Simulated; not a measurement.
Computed with an electronic-structure code on PBE0-D4/def2-TZVP structures; ΔE is electronic, products minus reactants. CCSD(T)/CBS is the MP2 limit (def2-TZVPP, def2-QZVPP) plus CCSD(T) − MP2 in def2-TZVPP, frozen cores. This one scheme is used for every species. DFT in def2-TZVPP. HSE06 is defined as in plane-wave codes. Scalar relativity is left out up to krypton. Each species was taken in one conformer, which may not be the lowest.

Reaction (cleavage of the Zn–B bond): `[OH][Zn][B](F)F` + `[SiH3]N[SiH3]` → `[OH][Zn][N]([SiH3])[SiH3]` + `FBF`

```csv
level,ΔE (kJ/mol)
BLYP-D4,-30.4
HSE06-D4,-34.6
r2SCAN0,-40.0
CCSD/def2-SVP,-58.8
```

Problem. What does CCSD(T)/CBS give? (Best estimate.)

Solution. Computed: -48.7 kJ/mol. The listed levels differ from it by 18.3, 14.1, 8.7, -10.1 kJ/mol.

Problem. What do rigid-rotor, harmonic-oscillator terms from PBE0-D4/def2-TZVP frequencies (298.15 K, 1 bar) make of the CCSD(T)/CBS value? (Estimate.)

Solution. The calculation gave: ΔZPE = -3.0 kJ/mol, ΔH = -51.9 kJ/mol, ΔS = -20 J/(mol·K), ΔG = -46.0 kJ/mol. Modes under 50 cm⁻¹ make the entropy rough.

Largest T1 diagnostic among the species: 0.016.

The D4 term adds −7.7 kJ/mol with B3LYP and −4.3 kJ/mol with PBE0; it sums over pairs of atoms, weighted by their polarisabilities, and B3LYP, whose exchange is more repulsive, gets the larger term. From BLYP to BHLYP (50 % exact exchange), in def2-TZVPP and without D4, ΔE moves by −16.1 kJ/mol.

CCSD(T)/CBS has its own doubt, a few kJ/mol, so smaller differences from it don't rank the levels.

B3LYP here is the variant with VWN-RPA as its local correlation; programs differ in this.

Wall times of runs on species here (4 to 12 atoms): HSE06-D4/def2-TZVPP single point, 0.75 s on 2 threads; PBE0-D4/def2-TZVPP single point (4 runs), 0.6 to 4.3 s each on 2 to 4 threads; CCSD(T)/def2-QZVPP single point (2 runs), 17 to 46 s each on 2 threads, plus one NVIDIA H100 GPU for one of the runs; PBE0-D4/def2-TZVP vibrational analysis (4 runs), 14 s to 2.8 min each on 2 to 4 threads. They ran on AMD EPYC 9R45 or Arm Neoverse V1 (where recorded). Some hosts and some GPUs were shared with other jobs. The program was a development build.
